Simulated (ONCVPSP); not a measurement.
Building the ONCV potential for caesium (Cs) (LDA (Perdew-Wang 92), scalar-relativistic).

ONCVPSP 4.0.1 was run on this input:

```
# ATOM AND REFERENCE CONFIGURATION
# atsym  z   nc   nv     iexc    psfile
  Cs 55.00    9    3  -001012      upf
#
#   n    l    f
    1    0    2.00
    2    0    2.00
    2    1    6.00
    3    0    2.00
    3    1    6.00
    3    2   10.00
    4    0    2.00
    4    1    6.00
    4    2   10.00
    5    0    2.00
    5    1    6.00
    6    0    1.00
#
# PSEUDOPOTENTIAL AND OPTIMIZATION
# lmax
    2
#
#   l,   rc,      ep,       ncon, nbas, qcut
    0    3.05    0.00    5    9    4.20
    1    2.25    0.00    4    8    2.90
    2    2.45    0.04    5    8    3.50
#
# LOCAL POTENTIAL
# lloc, lpopt,  rc(5),   dvloc0
    4    4    1.75    1.00
#
# VANDERBILT-KLEINMAN-BYLANDER PROJECTORs
# l, nproj, debl
    0    3    2.00
    1    3    0.30
    2    2    2.90
#
# MODEL CORE CHARGE
# icmod, fcfact, rcfact
    3    2.75    1.05
#
# LOG DERIVATIVE ANALYSIS
# epsh1, epsh2, depsh
   -2.00    5.00    0.02
#
# OUTPUT GRID
# rlmax, drl
    6.00    0.01
#
# TEST CONFIGURATIONS
# ncnf
    4
# nvcnf
#   n    l    f
    3
    5    0    2.00
    5    1    6.00
    6    0    0.00
#
    3
    5    0    2.00
    5    1    6.00
    6    0    0.50
#
    4
    5    0    2.00
    5    1    6.00
    6    0    0.00
    6    1    1.00
#
    3
    5    0    1.00
    5    1    6.00
    6    0    1.00
#
```

Command:

```bash
oncvpsp.x < Cs.dat > Cs.out
```

Resulting log (shortened: citation, most of the input echo, consistency checks and plot data are left out):

```
ONCVPSP  (Optimized Norm-Conservinng Vanderbilt PSeudopotential)
scalar-relativistic version 4.0.1

#   n    l    f        energy (Ha)
    1    0    2.00    -1.3142146E+03
    2    0    2.00    -2.0618591E+02
    2    1    6.00    -1.8505683E+02
    3    0    2.00    -4.2846961E+01
    3    1    6.00    -3.6046863E+01
    3    2   10.00    -2.6037979E+01
    4    0    2.00    -8.0746372E+00
    4    1    6.00    -5.8977603E+00
    4    2   10.00    -2.7288668E+00
    5    0    2.00    -9.8849528E-01
    5    1    6.00    -5.0001456E-01
    6    0    1.00    -8.1769114E-02

Reference configufation results
  iterations    26
  all-electron total energy (Ha)   -7.78083353D+03

Begin loop to  construct optimized pseudo wave functions
and semi-local pseudopoentials for all angular momenta

   Wellstate for l =  0  n =  8
     eigenvalue =   1.9182
     asymptotic potential =   2.4182
     half-point radius =  5.2151

Calculating optimized projector #   1

 for l=   0

    Fraction of norm inside rc  0.971003
    Optimizing pswf for qcut=   4.20 a_B^-1,  ecut=   8.82 Ha
    Residual kinetic energy error=  6.02D-06 Ha

    Energy error per electron        Cutoff
         Ha          eV             Ha
         0.01000     0.27211        3.74
         0.00100     0.02721        5.95
         0.00010     0.00272        7.24
         0.00001     0.00027        9.18

Calculating optimized projector #   2

 for l=   0

    Fraction of norm inside rc  0.069581
    Optimizing pswf for qcut=   4.20 a_B^-1,  ecut=   8.82 Ha
    Residual kinetic energy error=  3.36D-06 Ha

    Energy error per electron        Cutoff
         Ha          eV             Ha
         0.01000     0.27211        1.34
         0.00100     0.02721        4.87
         0.00010     0.00272        6.73
         0.00001     0.00027        8.41

Calculating optimized projector #   3

 for l=   0

    Fraction of norm inside rc  0.182123
    Optimizing pswf for qcut=   4.20 a_B^-1,  ecut=   8.82 Ha
    Residual kinetic energy error=  5.71D-04 Ha

    Energy error per electron        Cutoff
         Ha          eV             Ha
         0.01000     0.27211        5.98
         0.00100     0.02721        8.36
         0.00010     0.00272       15.84
         0.00001     0.00027       37.64

WARNING wellstate: negative energy specified for n= 6 l=  1
WARNING scattering state with energy  0.25000000
WARNING will be used for the first projector

   Wellstate for l =  1  n =  6
     eigenvalue =   0.2500
     asymptotic potential =   0.7500
     half-point radius =  5.4260

   Wellstate for l =  1  n =  7
     eigenvalue =   0.5500
     asymptotic potential =   1.0500
     half-point radius =  7.4422

Calculating optimized projector #   1

 for l=   1

    Fraction of norm inside rc  0.644444
    Optimizing pswf for qcut=   2.91 a_B^-1,  ecut=   4.22 Ha
    Residual kinetic energy error=  1.86D-03 Ha

    Energy error per electron        Cutoff
         Ha          eV             Ha
         0.01000     0.27211        2.75
         0.00100     0.02721       10.98
         0.00010     0.00272       37.10
         0.00001     0.00027       43.84

Calculating optimized projector #   2

 for l=   1

    Fraction of norm inside rc  0.131497
    Optimizing pswf for qcut=   2.91 a_B^-1,  ecut=   4.22 Ha
    Residual kinetic energy error=  1.13D-03 Ha

    Energy error per electron        Cutoff
         Ha          eV             Ha
         0.01000     0.27211        2.65
         0.00100     0.02721        5.02
         0.00010     0.00272       14.89
         0.00001     0.00027       36.86

Calculating optimized projector #   3

 for l=   1

    Fraction of norm inside rc  0.075671
    Optimizing pswf for qcut=   2.91 a_B^-1,  ecut=   4.22 Ha
    Residual kinetic energy error=  1.10D-03 Ha

    Energy error per electron        Cutoff
         Ha          eV             Ha
         0.01000     0.27211        2.68
         0.00100     0.02721        4.85
         0.00010     0.00272       13.66
         0.00001     0.00027       28.01

WARNING wellstate: moderately localized bound state found for n= 5 l=  2
WARNING scattering state with energy  0.05000000
WARNING will be used for the first projector

   Wellstate for l =  2  n =  5
     eigenvalue =   0.0500
     asymptotic potential =   0.5500
     half-point radius =  5.8045

   Wellstate for l =  2  n =  7
     eigenvalue =   2.9500
     asymptotic potential =   3.4500
     half-point radius =  3.8211

Calculating optimized projector #   1

 for l=   2

    Fraction of norm inside rc  0.292156
    Optimizing pswf for qcut=   3.51 a_B^-1,  ecut=   6.15 Ha
    Residual kinetic energy error=  1.99D-05 Ha

    Energy error per electron        Cutoff
         Ha          eV             Ha
         0.01000     0.27211        2.94
         0.00100     0.02721        4.30
         0.00010     0.00272        5.39
         0.00001     0.00027        6.82

Calculating optimized projector #   2

 for l=   2

    Fraction of norm inside rc  0.203173
    Optimizing pswf for qcut=   3.51 a_B^-1,  ecut=   6.15 Ha
    Residual kinetic energy error=  8.73D-03 Ha

    Energy error per electron        Cutoff
         Ha          eV             Ha
         0.01000     0.27211        6.08
         0.00100     0.02721        9.66
         0.00010     0.00272       42.59
         0.00001     0.00027       50.17

Construct Vanderbilt / Kleinmman-Bylander projectors

B matrix Hermiticity error, ll=   0
   1   2    3.9907E-05
   1   3    2.1332E-04
   2   3   -5.3331E-05

  Orthonormal projector coefficients  4.9172E+00  1.4207E+00  2.4630E-01

B matrix Hermiticity error, ll=   1
   1   2    5.2286E-05
   1   3   -6.0287E-05
   2   3    1.0354E-05

  Orthonormal projector coefficients  4.9311E+02  3.0181E+00  1.0257E+00

B matrix Hermiticity error, ll=   2
   1   2   -1.4134E-04

  Orthonormal projector coefficients  1.7418E+00  3.6849E-01

Model core correction analysis
  based on d2Exc/dn_idn_j

d2excae - all-electron derivatives

   -2.213277D-02   -1.916015D-02   -1.554707D-03
   -1.916017D-02   -1.941746D-02   -3.266945D-03
   -1.554471D-03   -3.264987D-03   -2.938842D-02

d2excps - pseudofunction derivatives with no core correction

   -3.312743D-02   -2.444137D-02   -2.356636D-03
   -2.444237D-02   -2.296847D-02   -3.606717D-03
   -2.356666D-03   -3.604785D-03   -2.944786D-02

rms 2nd derivative error    4.604420E-03

rmatch, rhocmatch    1.3527    2.0690

Teter function model core charge with specified parameters

d2excps - pseudofunction derivatives with core correction

   -2.807046D-02   -2.251180D-02   -1.983780D-03
   -2.251206D-02   -2.206574D-02   -3.471751D-03
   -1.983600D-03   -3.469807D-03   -2.941986D-02

rms 2nd derivative error    2.691373E-03

Pseudoatom total energy  -20.492516

Diagnostic tests using Vanderbilt-Kleinman-Bylander pseudopotentials
  1 or more projectors used as specified by nproj input data

   l    rcore       rmatch      e in        delta e   norm test  slope test

   0   3.0514925   3.1441424  -0.9884953   0.0000003   1.0000833   1.0000778
   0   3.0514925   3.1441424  -0.0817691   0.0000003   1.0000109   1.0000089
   0   3.0514925   3.1441424   1.9182309   0.0000015   1.0001939   1.0001939

   1   2.2626286   2.3313269  -0.5000146  -0.0000020   1.0000575   1.0000667
   1   2.2626286   2.3313269   0.2500000  -0.0000000   1.0001562   1.0001562
   1   2.2626286   2.3313269   0.5500000   0.0000009   1.0001843   1.0001843

   2   2.4602826   2.5349821   0.0500000   0.0000022   1.0000495   1.0000495
   2   2.4602826   2.5349821   2.9500000   0.0000512   1.0001736   1.0001736

 Testing for bound ghosts
   n   l    E NL Schr. Eq   E Basis Diag.   E Cutoff

   1   0       -0.988495       -0.988495     48.33
   2   0       -0.081769       -0.067491     48.33

   2   1       -0.500017       -0.499783     77.13

   3   2       -0.017566        0.014375     56.64

 Testing for highly-localized positive-energy ghosts
       l    <radius>/rc     E Basis Diag.   E Cutoff

       0        0.652945        5.589788     48.33  WARNING - GHOST(+)

       1        0.364012      525.058779     77.13  WARNING - GHOST(+)

Test configuration 0

   n   l     f        eae           eps        diff
   1   0  2.0000-1314.21457711
   2   0  2.0000 -206.18591215
   2   1  6.0000 -185.05682528
   3   0  2.0000  -42.84696078
   3   1  6.0000  -36.04686273
   3   2 10.0000  -26.03797897
   4   0  2.0000   -8.07463718
   4   1  6.0000   -5.89776035
   4   2 10.0000   -2.72886677
   5   0  2.0000   -0.98849528   -0.98849498    3.01D-07
   5   1  6.0000   -0.50001456   -0.50001659   -2.04D-06
   6   0  1.0000   -0.08176911   -0.08176885    2.68D-07

    Total energies and differences
      AE_ref= -7.78083353D+03  AE_tst= -7.78083353D+03  dif=  0.00D+00
      PS_ref= -2.04925161D+01  PS_tst= -2.04925161D+01  dif=  7.11D-15
      PSP excitation error= -7.11D-15

Test configuration 1

   n   l     f        eae           eps        diff
   1   0  2.0000-1314.41022275
   2   0  2.0000 -206.38152488
   2   1  6.0000 -185.25241274
   3   0  2.0000  -43.04257259
   3   1  6.0000  -36.24246955
   3   2 10.0000  -26.23359294
   4   0  2.0000   -8.27002544
   4   1  6.0000   -6.09310664
   4   2 10.0000   -2.92411655
   5   0  2.0000   -1.18263694   -1.18290623   -2.69D-04
   5   1  6.0000   -0.69195071   -0.69200676   -5.61D-05

    Total energies and differences
      AE_ref= -7.78083353D+03  AE_tst= -7.78068665D+03  dif=  1.47D-01
      PS_ref= -2.04925161D+01  PS_tst= -2.03456296D+01  dif=  1.47D-01
      PSP excitation error= -1.08D-05

Test configuration 2

   n   l     f        eae           eps        diff
   1   0  2.0000-1314.30639580
   2   0  2.0000 -206.27771643
   2   1  6.0000 -185.14862049
   3   0  2.0000  -42.93876393
   3   1  6.0000  -36.13866406
   3   2 10.0000  -26.12978292
   4   0  2.0000   -8.16635544
   4   1  6.0000   -5.98946263
   4   2 10.0000   -2.82053165
   5   0  2.0000   -1.07973301   -1.07983264   -9.96D-05
   5   1  6.0000   -0.59045000   -0.59046973   -1.97D-05
   6   0  0.5000   -0.14725696   -0.14726105   -4.09D-06

    Total energies and differences
      AE_ref= -7.78083353D+03  AE_tst= -7.78077644D+03  dif=  5.71D-02
      PS_ref= -2.04925161D+01  PS_tst= -2.04354242D+01  dif=  5.71D-02
      PSP excitation error= -3.01D-06

Test configuration 3

   n   l     f        eae           eps        diff
   1   0  2.0000-1314.26198855
   2   0  2.0000 -206.23340388
   2   1  6.0000 -185.10427746
   3   0  2.0000  -42.89453033
   3   1  6.0000  -36.09442571
   3   2 10.0000  -26.08554458
   4   0  2.0000   -8.12214166
   4   1  6.0000   -5.94524332
   4   2 10.0000   -2.77630537
   5   0  2.0000   -1.03553093   -1.03575556   -2.25D-04
   5   1  6.0000   -0.54577945   -0.54582925   -4.98D-05
   6   1  1.0000   -0.04860617   -0.04860676   -5.87D-07

    Total energies and differences
      AE_ref= -7.78083353D+03  AE_tst= -7.78077937D+03  dif=  5.42D-02
      PS_ref= -2.04925161D+01  PS_tst= -2.04383601D+01  dif=  5.42D-02
      PSP excitation error= -3.70D-07

Test configuration 4

   n   l     f        eae           eps        diff
   1   0  2.0000-1314.65689052
   2   0  2.0000 -206.62514323
   2   1  6.0000 -185.49603235
   3   0  2.0000  -43.28520326
   3   1  6.0000  -36.48506840
   3   2 10.0000  -26.47625595
   4   0  2.0000   -8.50731377
   4   1  6.0000   -6.32937854
   4   2 10.0000   -3.15719863
   5   0  1.0000   -1.36395313   -1.37190018   -7.95D-03
   5   1  6.0000   -0.85050447   -0.85224627   -1.74D-03
   6   0  1.0000   -0.28097962   -0.28148945   -5.10D-04

    Total energies and differences
      AE_ref= -7.78083353D+03  AE_tst= -7.77966171D+03  dif=  1.17D+00
      PS_ref= -2.04925161D+01  PS_tst= -1.93167788D+01  dif=  1.18D+00
      PSP excitation error= -3.93D-03
```

The run took about 6.4 s on one core of a shared server CPU.
